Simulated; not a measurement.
Ideal-gas functions of `C[SiH]([NH])F` radical at 800 K and 1 bar, from a frequency run at PBE0-D4/def2-TZVP.

Molar mass 78.14 g/mol, point group C1 (symmetry number 1), electronic degeneracy 2, moments of inertia 77.934, 82.281, 138.614 u Å². Harmonic wavenumbers (cm⁻¹, unscaled): 145, 193, 243, 266, 322, 654, 687, 724, 758, 826, 838, 898, 930, 1274, 1443, 1445, 2219, 3056, 3144, 3149, 3519.

Use S(trans) = R[1.5 ln M + 2.5 ln T − 1.1517]; rotational temperatures θ = 24.2544 K / I; S(rot) = R[ln(√π/σ · √(T³/θAθBθC)) + 1.5]; for each mode x = 1.438777 ν̃/T, S = R[x/(eˣ − 1) − ln(1 − e⁻ˣ)] and H = RT x/(eˣ − 1); 1 cm⁻¹ = 0.0119627 kJ/mol; R = 8.31446 J/(mol·K).

Problem. By hand: the entropy, in J/(mol·K).

Solution. Translation 183.7. Rotation: θ = 0.3112, 0.2948, 0.175 K, giving 117.8. Vibration, mode by mode: 19.51, 17.15, 15.26, 14.52, 12.97, 7.43, 7.07, 6.68, 6.35, 5.75, 5.65, 5.18, 4.94, 3.03, 2.39, 2.38, 0.78, 0.22, 0.19, 0.19, 0.11, in all 137.8. Electronic 5.8. Sum 445.1 J/(mol·K).

Problem. By hand: H − E and G − E in kJ/mol, counted from the electronic energy.

Solution. Zero-point energy ½ × 26733 × 0.0119627 = 159.9; thermal vibration 56.5; translation, rotation and pV give 4 RT = 26.6. H − E = 243.0 kJ/mol, and G − E = 243.0 − 800 × 445.1/1000 = -113.1 kJ/mol.

Vibration gives 31 % of the entropy, 19.5 J/(mol·K) of it from the mode under 150 cm⁻¹: soft modes count most, and the harmonic formula is weakest for them. The sum counts one conformer and one mirror image; others add a mixing term.

Wall times of runs on this molecule (9 atoms): PBE0-D4/def2-TZVP relaxation, 18 s; PBE0-D4/def2-TZVP vibrational analysis, 69 s. They ran on 4 threads of Arm Neoverse V2. The hosts were shared, so the times are rough. The program was a development build.
